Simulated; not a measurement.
The numbers below are computed, except where a source is named.
Task: The neptunium ion Np13+ is in [Hg]. Level of theory: scalar-relativistic Kohn-Sham, LDA (Slater exchange, Perdew-Wang correlation), spin-polarised, spherical densities, finite nucleus; Fermi nuclear charge, rms radius of each element as measured or else 0.836 A^(1/3) + 0.57 fm (a radial shooting solver on a logarithmic mesh with Libxc functionals). Open shells are filled with parallel spins first. One electron is removed from 5d, 5p, 5s, 6s in turn, with full relaxation. Which removal costs least, and what does each cost?

Result: 6s 238.63 eV; 5d 318.23 eV; 5p 435.54 eV; 5s 546.85 eV. The 6s electron leaves first.

Cost: 5 timed runs behind this took 0.27 to 0.28 s of wall time each (median 0.27 s), on one thread (processor not recorded).
